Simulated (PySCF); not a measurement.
An unknown is described by computed data only.

Elements present: C, H, O and P. Monoisotopic mass: 140.0238 u.

* Triplet: lowest triplet excitation (Tamm–Dancoff): 7.79 eV [TDA CAM-B3LYP/def2-SVPD]
* Polarisability: 73.2 au [CAM-B3LYP/def2-SVPD]
* UV, strongest line: among the 10 lowest singlet transitions: S2 at 8.13 eV (152 nm, f = 0.043) [TDDFT CAM-B3LYP/def2-SVPD]
* 13C NMR: chemical shifts (computed TMS as zero) by class: 53.4 (3 C) ppm [GIAO KT3/pcSseg-1]
* Rotational structure: rotational constants A, B, C: 1.854, 1.822, 1.189 GHz [PBE0-D3(BJ)/def2-SVP]
* Dipole: 1.03 D [CAM-B3LYP/def2-SVPD]
* Valence photoelectron: vertical ionisation energy: 10.80 eV [ΔSCF CAM-B3LYP/def2-SVPD]
* UV, first state: lowest singlet excitation: 8.10 eV (153 nm, f = 0.041) [TDDFT CAM-B3LYP/def2-SVPD]
* NMR, other nuclei: isotropic shieldings of nuclei other than C and H, by class: 202 (1 O), 246 (3 O), 334 (1 P) ppm [GIAO KT3/pcSseg-1]

The electronic properties come from PySCF, for the isolated species, density fitting. Levels stand in brackets. Isolated species at its PBE0-D3(BJ)/def2-SVP geometry (one conformer only). Each NMR value is the plain mean over a class of atoms that symmetry, rotation or inversion makes alike.

Question: Which formula fits the mass and the elements?

Answer: C3H9O4P (calculated 140.0238). No other formula that holds each of these elements comes within 0.0003 u with a fitting electron parity and a possible valence count.

Question: What is the compound? Reason from the data.

Answer: Numbering: `[CH3:1][O:2][P:3](=[O:4])([O:5][CH3:6])[O:7][CH3:8]`. 3 carbons fall into 1 class: methoxy carbon [C1/C6/C8] (53.4 ppm, 3 C). The other shieldings belong to: 202 ppm, phosphoryl oxygen [O4]; 246 ppm, oxygen bonded to C and P [O2/O5/O7]; 334 ppm, phosphoryl phosphorus [P3]. The first electron is taken from the HOMO, whose largest Löwdin shares are 0.53 on the phosphoryl oxygen, 0.19 on an oxygen bonded to C and P, 0.12 on an oxygen bonded to C and P and 0.05 on the phosphoryl phosphorus. By its constants the optimised geometry is a nearly oblate symmetric top. Structure: `COP(=O)(OC)OC` (trimethyl phosphate). The assignments are read from this structure; whether some other isomer fits the data as well wasn't checked.

Shape of the structure used: `[CH3:1][O:2][P:3](=[O:4])([O:5][CH3:6])[O:7][CH3:8]`: C1–O2–P3–O4 -42°, O2–P3–O5–C6 81°, O2–P3–O7–C8 -170°.

Wall times with 17 atoms in the input: KT3/pcSseg-1 NMR shielding, 44 s; PBE0-D3(BJ)/def2-SVP geometry optimisation, 2.2 min; TDDFT CAM-B3LYP/def2-SVPD, 6.2 min. They ran on one thread of Intel Xeon Platinum 8375C. This isn't a like-for-like benchmark. The hosts were shared, so the times are rough.
